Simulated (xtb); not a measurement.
xtb input (GFN2-xTB):

```bash
xtb mol.xyz --gfn 2 --ohess tight --chrg -1 --uhf 1
```
mol.xyz:
```
5

Zn    -0.01679878     0.22490651     0.04563887
O      1.20944151    -0.13504216    -1.12972645
H      1.73156150     0.57779645    -1.48880913
O     -1.25214677    -0.56319821     0.95734288
H     -1.78902193    -0.08368003     1.57922322
```

Output:

```
-----------------------------------------------------------
     |                   =====================                   |
     |                           x T B                           |
     |                   =====================                   |
     |                         S. Grimme                         |
     |          Mulliken Center for Theoretical Chemistry        |
     |                    University of Bonn                     |
      -----------------------------------------------------------

   xtb is free software: you can redistribute it and/or modify it under
   the terms of the GNU Lesser General Public License as published by
   the Free Software Foundation, either version 3 of the License, or
   (at your option) any later version.

   xtb is distributed in the hope that it will be useful,
   but WITHOUT ANY WARRANTY; without even the implied warranty of
   MERCHANTABILITY or FITNESS FOR A PARTICULAR PURPOSE.  See the
   GNU Lesser General Public License for more details.

   Cite this work as:
   * C. Bannwarth, E. Caldeweyher, S. Ehlert, A. Hansen, P. Pracht,
     J. Seibert, S. Spicher, S. Grimme, WIREs Comput. Mol. Sci., 2020, 11,
     e01493. DOI: 10.1002/wcms.1493

   for GFN2-xTB:
   * C. Bannwarth, S. Ehlert and S. Grimme., J. Chem. Theory Comput., 2019,
     15, 1652-1671. DOI: 10.1021/acs.jctc.8b01176
   for GFN1-xTB:
   * S. Grimme, C. Bannwarth, P. Shushkov, J. Chem. Theory Comput., 2017,
     13, 1989-2009. DOI: 10.1021/acs.jctc.7b00118
   for GFN0-xTB:
   * P. Pracht, E. Caldeweyher, S. Ehlert, S. Grimme, ChemRxiv, 2019, preprint.
     DOI: 10.26434/chemrxiv.8326202.v1
   for GFN-FF:
   * S. Spicher and S. Grimme, Angew. Chem. Int. Ed., 2020, 59, 15665-15673.
     DOI: 10.1002/anie.202004239

   for ALPB and GBSA implicit solvation:
   * S. Ehlert, M. Stahn, S. Spicher, S. Grimme, J. Chem. Theory Comput.,
     2021, 17, 4250-4261. DOI: 10.1021/acs.jctc.1c00471

   for ddCOSMO and CPCM-X implicit solvation:
   * M. Stahn, S. Ehlert, S. Grimme, J. Phys. Chem. A,
     2023, XX, XXXX-XXXX. DOI: 10.1021/acs.jpca.3c04382

   for DFT-D4:
   * E. Caldeweyher, C. Bannwarth and S. Grimme, J. Chem. Phys., 2017,
     147, 034112. DOI: 10.1063/1.4993215
   * E. Caldeweyher, S. Ehlert, A. Hansen, H. Neugebauer, S. Spicher,
     C. Bannwarth and S. Grimme, J. Chem. Phys., 2019, 150, 154122.
     DOI: 10.1063/1.5090222
   * E. Caldeweyher, J.-M. Mewes, S. Ehlert and S. Grimme, Phys. Chem. Chem. Phys.
     2020, 22, 8499-8512. DOI: 10.1039/D0CP00502A

   for sTDA-xTB:
   * S. Grimme and C. Bannwarth, J. Chem. Phys., 2016, 145, 054103.
     DOI: 10.1063/1.4959605

   in the mass-spec context:
   * V. Asgeirsson, C. Bauer and S. Grimme, Chem. Sci., 2017, 8, 4879.
[...]
  q+dip:       -1.400      -1.261       1.686       5.386       0.377      -0.286
   full:       -1.169      -1.286       1.280       5.472       0.239      -0.110

           -------------------------------------------------
          |                Geometry Summary                 |
           -------------------------------------------------

      molecular mass/u    :       99.3924739
   center of mass at/Å    :       -0.0208301       0.2885191       0.0563652
  moments of inertia/u·Å² :        0.2456330E+02   0.1197076E+03   0.1442700E+03
rotational constants/cm⁻¹ :        0.6862934E+00   0.1408234E+00   0.1168478E+00

 * 2 selected distances

     #   Z          #   Z                                           value/Å
     2   8 O        3   1 H                                       0.9577915 (max)
     4   8 O        5   1 H                                       0.9577744 (min)

 * 1 distinct bonds (by element types)

   Z      Z             #   av. dist./Å        max./Å        min./Å
   1 H    8 O           2     0.9577830     0.9577915     0.9577744

           -------------------------------------------------
          |               Frequency Printout                |
           -------------------------------------------------
 projected vibrational frequencies (cm⁻¹)
eigval :       -0.00    -0.00    -0.00    -0.00     0.00     0.00
eigval :      107.46   148.97   150.84   253.61   288.49   469.10
eigval :      499.76  3646.28  3649.57
 reduced masses (amu)
   1: 17.62   2: 26.62   3: 59.00   4: 40.63   5: 47.29   6: 17.49   7: 23.46   8:  1.76
   9:  2.70  10: 29.01  11: 23.23  12:  2.94  13:  2.64  14:  1.90  15:  1.89
 IR intensities (km·mol⁻¹)
   1:  6.89   2: 13.54   3:  4.30   4: 14.32   5:  7.57   6: 29.08   7:  1.66   8:161.15
   9:  7.37  10:179.34  11: 41.52  12:  4.82  13:191.67  14:196.53  15:  1.92
 Raman intensities (Ä⁴*amu⁻¹)
   1:  0.00   2:  0.00   3:  0.00   4:  0.00   5:  0.00   6:  0.00   7:  0.00   8:  0.00
   9:  0.00  10:  0.00  11:  0.00  12:  0.00  13:  0.00  14:  0.00  15:  0.00
 output can be read by thermo (or use thermo option).
 writing <g98.out> molden fake output.
 recommended (thermochemical) frequency scaling factor: 1.0
           -------------------------------------------------
          |             Thermodynamic Functions             |
           -------------------------------------------------

c2v symmetry found (for desy threshold:  0.10E+00) used in thermo

          ...................................................
          :                      SETUP                      :
          :.................................................:
          :  # frequencies                           9      :
          :  # imaginary freq.                       0      :
          :  linear?                             false      :
          :  only rotor calc.                    false      :
          :  symmetry                              c2v      :
          :  rotational number                       2      :
          :  scaling factor                  1.0000000      :
          :  rotor cutoff                   50.0000000 cm⁻¹ :
          :  imag. cutoff                  -20.0000000 cm⁻¹ :
Note: The following floating-point exceptions are signalling: IEEE_UNDERFLOW_FLAG IEEE_DENORMAL
normal termination of xtb
          :.................................................:

    mode    ω/cm⁻¹     T·S(HO)/kcal·mol⁻¹    T·S(FR)/kcal·mol⁻¹   T·S(vib)
   ------------------------------------------------------------------------
       1    107.46    -0.98816 ( 95.52%)    -0.82942 (  4.48%)    -0.98105
       2    148.97    -0.80065 ( 98.75%)    -0.73280 (  1.25%)    -0.79980
       3    150.84    -0.79356 ( 98.81%)    -0.72910 (  1.19%)    -0.79280
       4    253.61    -0.50844 ( 99.85%)    -0.57531 (  0.15%)    -0.50854
       5    288.49    -0.44210 ( 99.91%)    -0.53717 (  0.09%)    -0.44218
   ------------------------------------------------------------------------

   temp. (K)  partition function   enthalpy   heat capacity  entropy
                                   cal/mol     cal/K/mol   cal/K/mol   J/K/mol
 298.15  VIB   21.5                 2131.003     11.703     13.220
         ROT  0.249E+05              888.752      2.981     23.095
         INT  0.536E+06             3019.755     14.684     36.315
         TR   0.959E+27             1481.254      4.968     39.682
         TOT                        4501.0092    19.6525    75.9973   317.9727

       T/K    H(0)-H(T)+PV         H(T)/Eh          T*S/Eh         G(T)/Eh
   ------------------------------------------------------------------------
    298.15    0.717281E-02    0.281640E-01    0.361088E-01   -0.794473E-02
   ------------------------------------------------------------------------

         :::::::::::::::::::::::::::::::::::::::::::::::::::::
         ::                  THERMODYNAMIC                  ::
         :::::::::::::::::::::::::::::::::::::::::::::::::::::
         :: total free energy          -9.872266463650 Eh   ::
         ::.................................................::
         :: total energy               -9.864321734585 Eh   ::
         :: zero point energy           0.020991220442 Eh   ::
         :: G(RRHO) w/o ZPVE           -0.028935949506 Eh   ::
         :: G(RRHO) contrib.           -0.007944729064 Eh   ::
         :::::::::::::::::::::::::::::::::::::::::::::::::::::

optimized geometry written to: xtbopt.xyz

           -------------------------------------------------
          | TOTAL ENERGY               -9.864321734585 Eh   |
          | TOTAL ENTHALPY             -9.836157699367 Eh   |
          | TOTAL FREE ENERGY          -9.872266463650 Eh   |
          | GRADIENT NORM               0.000269104596 Eh/α |
          | HOMO-LUMO GAP               6.253735599884 eV   |
           -------------------------------------------------

------------------------------------------------------------------------
------------------------------------------------------------------------
 total:
 SCF:
 ANC optimizer:
 analytical hessian:
```
